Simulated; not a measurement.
Ionisation ladder of francium, from Fr to Fr21+. Each ion is in the ground configuration listed by NIST, and IE = E(next ion) - E(this ion). Calculated with a radial shooting solver on a logarithmic mesh with Libxc functionals: scalar-relativistic Kohn-Sham, LDA (Slater exchange, VWN5 correlation), spin-polarised, spherical densities, finite nucleus; open shells are filled with parallel spins first (spin-orbit coupling, left out, can overturn this in heavy ions); Fermi nuclear charge, rms radius 5.6951 fm.

| species | configuration | E (hartree) | IE, Delta-SCF (eV) | -e(HOMO) (eV) | HOMO | <r> HOMO (bohr) | IE, NIST (eV) | kind | error (eV) |
|---|---|---|---|---|---|---|---|---|---|
| Fr | [Rn] 7s1 | -24235.9766 | 4.299 | 2.497 | 7s up | 5.33 | 4.073 | exp. | +0.226 |
| Fr+ | [Rn] | -24235.8187 | 22.114 | 17.613 | 6p | 2.23 | 22 | semi-emp. | -0.286 |
| Fr2+ | [Hg] 6p5 | -24235.0060 | 31.496 | 26.736 | 6p down | 2.15 | 34 | semi-emp. | -2.004 |
| Fr3+ | [Hg] 6p4 | -24233.8485 | 41.294 | 36.360 | 6p down | 2.07 | 39 | theory | +2.194 |
| Fr4+ | [Hg] 6p3 | -24232.3310 | 54.006 | 48.636 | 6p up | 2.00 | 50 | theory | +4.006 |
| Fr5+ | [Hg] 6p2 | -24230.3463 | 65.007 | 59.492 | 6p up | 1.95 | 67 | theory | -1.993 |
| Fr6+ | [Hg] 6p1 | -24227.9574 | 76.210 | 70.629 | 6p up | 1.89 | 80 | theory | -3.790 |
| Fr7+ | [Hg] | -24225.1567 | 109.73 | 103.14 | 6s | 1.60 | 106 | theory | +3.7 |
| Fr8+ | [Xe] 4f14 5d10 6s1 | -24221.1240 | 124.42 | 117.67 | 6s up | 1.57 | 120 | theory | +4.4 |
| Fr9+ | [Xe] 4f14 5d10 | -24216.5518 | 182.14 | 171.66 | 5d | 0.997 | 179 | theory | +3.1 |
| Fr10+ | [Xe] 4f14 5d9 | -24209.8581 | 203.63 | 192.91 | 5d down | 0.981 | 200 | theory | +3.6 |
| Fr11+ | [Xe] 4f14 5d8 | -24202.3750 | 225.57 | 214.64 | 5d down | 0.966 | 222 | theory | +3.5 |
| Fr12+ | [Xe] 4f14 5d7 | -24194.0853 | 247.94 | 236.82 | 5d down | 0.951 | 245 | theory | +2.9 |
| Fr13+ | [Xe] 4f14 5d6 | -24184.9736 | 270.67 | 259.39 | 5d down | 0.937 | 269 | theory | +1.7 |
| Fr14+ | [Xe] 4f14 5d5 | -24175.0268 | 299.72 | 287.94 | 5d up | 0.923 | 293 | theory | +6.7 |
| Fr15+ | [Xe] 4f14 5d4 | -24164.0123 | 323.86 | 311.89 | 5d up | 0.911 | 324 | theory | -0.1 |
| Fr16+ | [Xe] 4f14 5d3 | -24152.1109 | 348.37 | 336.23 | 5d up | 0.899 | 349 | theory | -0.6 |
| Fr17+ | [Xe] 4f14 5d2 | -24139.3087 | 373.21 | 360.93 | 5d up | 0.888 | 375 | theory | -1.8 |
| Fr18+ | [Xe] 4f14 5d1 | -24125.5934 | 398.34 | 385.94 | 5d up | 0.877 | 400 | theory | -1.7 |
| Fr19+ | [Xe] 4f14 | -24110.9545 | 525.56 | 511.83 | 5p | 0.779 | 530 | theory | -4.4 |
| Fr20+ | [Kr] 4d10 4f14 5s2 5p5 | -24091.6405 | 553.85 | 540.09 | 5p down | 0.773 | 560 | theory | -6.2 |
| Fr21+ | [Kr] 4d10 4f14 5s2 5p4 | -24071.2869 | 582.11 | 568.41 | 5p down | 0.766 | 590 | theory | -7.9 |

Reference values: NIST Atomic Spectra Database (exp. = measured, semi-emp. = semi-empirical, theory = theoretical value adopted there). Errors are taken from the NIST values before rounding. The ionisation energy per charge of the ion left behind rises most, in proportion, at Fr+ ([Rn]), from 4.299 to 11.057 eV. Against the entries that are not theoretical the mean signed error is -0.6 % and the largest -6.0 %. Open shells are spherical and high-spin; term and fine-structure splittings are not resolved. Spin-orbit splitting is averaged out at the scalar-relativistic level.

Time and hardware: 23 timed runs behind this took 0.26 to 0.33 s of wall time each (median 0.29 s), on one thread (processor not recorded).
